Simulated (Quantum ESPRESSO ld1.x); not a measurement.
Ionisation ladder of neptunium, from Np XXII to Np XXIX. Each ion is in the ground configuration listed by NIST, and IE = E(next ion) - E(this ion). Calculated with ld1.x of Quantum ESPRESSO 7.5: scalar-relativistic Kohn-Sham, relativistic LDA (MacDonald-Vosko exchange, VWN5 correlation), spin-unpolarised, spherical densities, point nucleus.

| species | configuration | E (hartree) | IE, Delta-SCF (eV) | -e(HOMO) (eV) | HOMO | <r> HOMO (bohr) | IE, NIST (eV) | kind | error (eV) |
|---|---|---|---|---|---|---|---|---|---|
| Np XXII | [Xe] 4f14 5d4 | -28529.397 | 530.70 | 516.26 | 5d | 0.767 | 535 | theory | -4.3 |
| Np XXIII | [Xe] 4f14 5d3 | -28509.894 | 560.47 | 545.86 | 5d | 0.759 | 565 | theory | -4.5 |
| Np XXIV | [Xe] 4f14 5d2 | -28489.297 | 590.62 | 575.84 | 5d | 0.751 | 596 | theory | -5.4 |
| Np XXV | [Xe] 4f14 5d1 | -28467.592 | 621.13 | 606.19 | 5d | 0.744 | 626 | theory | -4.9 |
| Np XXVI | [Xe] 4f14 | -28444.766 | 782.28 | 766.10 | 5p | 0.677 | 770 | theory | +12.3 |
| Np XXVII | [Kr] 4d10 4f14 5s2 5p5 | -28416.018 | 816.08 | 799.78 | 5p | 0.672 | 810 | theory | +6.1 |
| Np XXVIII | [Kr] 4d10 4f14 5s2 5p4 | -28386.027 | 850.14 | 833.74 | 5p | 0.668 | 850 | theory | +0.1 |
| Np XXIX | [Kr] 4d10 4f14 5s2 5p3 | -28354.785 | 884.44 | 867.94 | 5p | 0.663 | 880 | theory | +4.4 |

Reference values: NIST Atomic Spectra Database (exp. = measured, semi-emp. = semi-empirical, theory = theoretical value adopted there). The ionisation energy per charge of the ion left behind rises most, in proportion, at Np XXVI ([Xe] 4f14), from 24.845 to 30.088 eV. Spin polarisation and multiplet splitting are left out, so open shells lie too high by an amount that depends on their filling. Spin-orbit splitting is averaged out at the scalar-relativistic level.

Beside tabulated values, note that spin-unpolarised runs miss the spin-polarisation part of the exchange energy of open shells, and scalar-relativistic runs lack spin-orbit coupling.

Run times: 9 timed runs behind this needed 1.2 to 1.8 s of wall time each (median 1.5 s), on one thread (processor not recorded).
